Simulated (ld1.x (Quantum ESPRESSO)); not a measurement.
What one change does to a pseudopotential (Cm, TM semilocal)

```
Element                 : curium (Cm)
Generator               : ld1.x (Quantum ESPRESSO) 7.5
Type                    : norm-conserving Troullier–Martins (semilocal form)
Functional              : PBEsol
Relativity              : scalar-relativistic
Frozen core             : [Rn]
Valence charge          : 10
Reference configuration : 5f6 6d2 7s2 7p0
Partial waves           : 7s (bound): rc 2.35 bohr; 7p (bound, empty): rc 3.15 bohr; 6d (bound): rc 2.65 bohr; 5f (bound): rc 1.40 bohr
Local potential         : the f channel
Core correction         : a·sin(br)/r model core inside 0.70 bohr
```

All-electron outer shells of the reference configuration (PBEsol, scalar-relativistic, ld1.x):

| shell | level (eV) | outermost node (bohr) | outermost maximum (bohr) |
| --- | --- | --- | --- |
| 6s | -59.37 | 0.71 | 1.22 |
| 6p | -28.38 | 0.81 | 1.47 |
| 5f | -10.60 | 0.40 | 0.90 |
| 7s | -4.98 | 1.58 | 3.11 |
| 6d | -2.90 | 0.97 | 2.14 |
| 7p | -1.16 | 2.01 | 4.53 |

Change: wave 5f (bound): rc 1.40 bohr becomes 5f (bound): rc 1.80 bohr.

Cutoffs: the cutoffs (Ry, on a coarse ladder) from which the occupation-weighted sum of valence levels, in a spherical-Bessel basis at the reference potential, stays within 10 and 1 mRy of its value at 400 Ry; they do not see the model core or the augmentation charge, which bear on the density cutoff. Errors are all-electron minus pseudo energies relative to the spin-unpolarised reference configuration.

Problem. Predict the effect on cutoff, ghosts and configuration errors.

Solution. The potential gets softer (140 Ry and 160 Ry → 100 Ry and 120 Ry); the errors of the 7 common tests hardly move; the range in which the f phases agree narrows (upper end 4.5 → 1.0); neither file shows a bound ghost. A larger radius leaves more room for a smooth pseudo-wave, so fewer plane waves are needed. A semilocal file is local in each channel, so a ghost entry of none says nothing of the separable form that plane-wave codes build from it.

```tsv
quantity	base	changed
cutoff, loose	140 Ry	100 Ry
cutoff, tight	160 Ry	120 Ry
loose cutoff by channel (10 mRy a level)	s 12 Ry, d 10 Ry, f 110 Ry	s 12 Ry, d 10 Ry, f 90 Ry
bound ghosts	none	none
error for 5f7 6d1 7s2 7p0, meV [ΔE -6.28 eV]	-356	-335
error for 5f7 6d1 7s1 7p0, meV [ΔE 0.90 eV]	-407	-386
error for 5f7 6d1 7s0 7p0, meV [ΔE 13.70 eV]	-434	-410
error for 5f8 6d1 7s0 7p0, meV [ΔE -0.69 eV]	-1581	-1558
error for 5f7 6d2 7s1 7p0, meV [ΔE -3.69 eV]	-461	-448
error for 5f6 6d2 7s1 7p0, meV [ΔE 7.71 eV]	-4.9	-5.0
error for 5f7 6d1.5 7s1.5 7p0, meV [ΔE -5.00 eV]	-406	-389
s: phases at 3.42 bohr within 0.05 rad from the reference energy up to (Ry; the scan ends near 5)	0.2	0.2
p: phases at 3.42 bohr within 0.05 rad from the reference energy up to (Ry; the scan ends near 5)	0.1	0.1
d: phases at 3.42 bohr within 0.05 rad from the reference energy up to (Ry; the scan ends near 5)	1.6	1.6
f: phases at 3.42 bohr within 0.05 rad from the reference energy up to (Ry; the scan ends near 5)	4.5	1.0
```

Timing: two timed runs behind this took 3.5 s of wall time each, on one thread (processor not recorded).
